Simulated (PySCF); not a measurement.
C2H5ClO2Si, SMILES C=C(Cl)[SiH](O)O. Atoms are numbered in the order given.

```xyz
11

C     -2.0436     0.0348     0.2375
C     -0.8128     0.2573    -0.2245
Cl    -0.4735     1.5947    -1.3036
Si     0.7035    -0.7592     0.1755
O      1.8278     0.0892     1.0519
O      0.1649    -1.9904     1.1377
H     -2.8974     0.6649    -0.0280
H     -2.2023    -0.8132     0.9094
H      1.3157    -1.2290    -1.0997
H      2.3758     0.7221     0.5797
H      0.8052    -2.3683     1.7475
```

Geometry optimised at PBE0-D3(BJ)/def2-SVP. This is a generated structure with no PubChem entry under its InChIKey; it may be hypothetical. One conformer was computed; it need not be the lowest.

These are PBE/def2-TZVP (PySCF) values and carry that method's errors.

Atomic charges (e):

| atom | meta-Löwdin | IAO |
|---|---|---|
| C1 | -0.24 | -0.30 |
| C2 | -0.24 | -0.32 |
| Cl3 | -0.06 | -0.03 |
| Si4 | 1.15 | 1.30 |
| O5 | -0.74 | -0.79 |
| O6 | -0.73 | -0.78 |
| H7 | 0.13 | 0.16 |
| H8 | 0.15 | 0.18 |
| H9 | -0.14 | -0.17 |
| H10 | 0.36 | 0.38 |
| H11 | 0.36 | 0.37 |

Computed Mayer and Wiberg (Löwdin basis) orders of the bonds:
```
bond    Mayer  Wiberg
------  -----  ------
C1–C2    1.86    2.16
C2–Cl3   0.98    1.65
C2–Si4   0.90    1.04
Si4–O5   1.23    1.69
Si4–O6   1.25    1.68
C1–H7    0.94    0.88
C1–H8    0.93    0.86
Si4–H9   0.91    0.89
O5–H10   0.88    1.02
O6–H11   0.88    1.01
```
